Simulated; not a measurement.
Reactions of C₂H₃Cl₂FSi, SMILES `C=C[Si](F)(Cl)Cl`.

Computed with an electronic-structure code on PBE0-D4/def2-TZVP structures; ΔE is electronic, products minus reactants. CCSD(T)/CBS adds triple-zeta CCSD(T) − MP2 to the extrapolated MP2 energy (def2 sets, frozen cores). This one scheme is used for every species, atoms too. Open shells (•) are unrestricted, without spin–orbit coupling. Spin–orbit coupling would lower the free atoms: a little for Cl. Bonds to Ge are less sure, by a few kJ/mol each and by 10 to 20 or more in all where they break to atoms, as the def2 sets lack core-valence functions. Scalar relativity is left out up to krypton. Each species was taken in one conformer, which may not be the lowest.

**Question.** Order these by ΔE at CCSD(T)/CBS, lowest first. (An estimate is asked.)
A. `C=C[Si](F)(Cl)Cl` + H₂ → `C=C[SiH](Cl)Cl` + H–F
B. `C=C[Si](F)(Cl)Cl` + `[SiH3]CS` → `C=CSC[SiH3]` + `F[SiH](Cl)Cl`
C. `C=C[Si](F)(Cl)Cl` + H₂O → `C=C[Si](O)(Cl)Cl` + H–F
D. `C=C[Si](F)(Cl)Cl` → Cl• + `C=C[Si](F)Cl`•
E. `C=C[Si](F)(Cl)Cl` + `[OH][GeH3]` → `F[Si](Cl)(Cl)[O][GeH3]` + `C=C`

**Answer.** E (-124.5 kJ/mol), C (+33.8 kJ/mol), B (+44.0 kJ/mol), A (+123.5 kJ/mol), D (+491.8 kJ/mol).

Largest T1 diagnostic: 0.022, for `C=C[Si](F)Cl`•.

Wall-clock times of runs on species here: PBE0-D4/def2-TZVP vibrational analysis (12 runs), 0.15 s to 2 min each. They ran on 2 to 4 threads of various AMD EPYC, Arm Neoverse and Intel Xeon processors (where recorded), plus one NVIDIA H100 GPU for 2 of the runs. Some shared hosts and GPUs; development build.
